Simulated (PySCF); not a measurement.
## [C₆H₁₀OP]+, charge +1

Geometry (Å), atoms numbered from 1 in this order:
```xyz
18

C    -3.5613   -0.5241   -0.0555
C    -2.1357   -0.3679   -0.3571
O    -1.5667   -0.8628   -1.3417
C    -1.1361    0.3835    0.4548
P     0.2499   -0.2056   -0.6920
C     1.7390    1.0299    0.2702
C     2.7900    0.4314    0.4799
C     3.8912   -0.4475    0.6332
H    -3.6941   -0.8801    0.9663
H    -4.0333   -1.2076   -0.7575
H    -4.0562    0.4476   -0.1105
H    -1.0542    0.0388    1.4870
H    -1.3081    1.4609    0.4686
H     0.1049    0.8145   -1.6372
H     1.2431    1.9659    0.3565
H     4.6876   -0.1975   -0.0674
H     3.5629   -1.4722    0.4409
H     4.2685   -0.4010    1.6557
```

Total charge +1.

Computed, not measured: GIAO BHandHLYP/pcSseg-1 magnetisability, rotational g tensor and spin-rotation constants, non-relativistic, gas phase (PySCF). Geometry: GFN2-xTB.

The bonding changed while the geometry was optimised; results refer to the coordinates, not to the name. For an ion the centre-of-mass motion in the field is neglected.

Task: Give the nuclear spin-rotation constants along the inertial axes (H = +C I·J) beside the isotropic shieldings.

Result: Rotational constants 5.6359, 0.6954, 0.6642 GHz. A star marks the isotopologue with that one atom substituted, in its own axes.
```csv
atom,isotope,Caa (kHz),Cbb (kHz),Ccc (kHz),mean (kHz),σ (ppm)
P5,31P,7.824,1.053,1.246,3.374,311.7
H9,1H,-0.618,-0.063,-0.017,-0.233,28.8
H10,1H,-0.291,-0.026,-0.085,-0.134,28.7
H11,1H,-0.474,-0.056,-0.042,-0.191,28.9
H12,1H,-0.662,-0.055,-0.017,-0.245,28.2
H13,1H,-0.673,-0.033,-0.037,-0.248,28.1
H14,1H,-0.609,-0.085,0.038,-0.218,25.6
H15,1H,-0.660,-0.034,-0.049,-0.247,28.1
H16,1H,-0.297,-0.063,-0.054,-0.138,28.7
H17,1H,-0.530,-0.048,-0.049,-0.209,28.9
H18,1H,-0.456,-0.046,-0.053,-0.185,28.7
C1,13C*,0.685,0.133,0.102,0.307,156.1
C2,13C*,3.277,0.448,0.153,1.293,-61.7
O3,17O*,-3.876,-0.540,-0.101,-1.506,-264.9
C4,13C*,0.702,0.145,0.133,0.327,142.0
C6,13C*,0.889,0.192,0.133,0.404,120.1
C7,13C*,1.867,0.302,0.308,0.826,-12.1
C8,13C*,0.651,0.086,0.088,0.275,176.6
```
For the geometry as given, no vibrational averaging.

Task: How do the rotational constants and the g tensor change when H9, H10, H11, H12, H13, H14, H15, H16, H17, H18 are replaced by deuterium?

Result: Constants 4.4564, 0.6003, 0.5769 GHz; g -0.0148, 0.0041, 0.0057, against -0.0175, 0.0046, 0.0067 before.

The PySCF run behind this (18 atoms in its input) took 33 s (wall time) on one thread of Arm Neoverse V2, with a peak memory of 0.94 GiB. The host was shared with other jobs, which can slow a run.
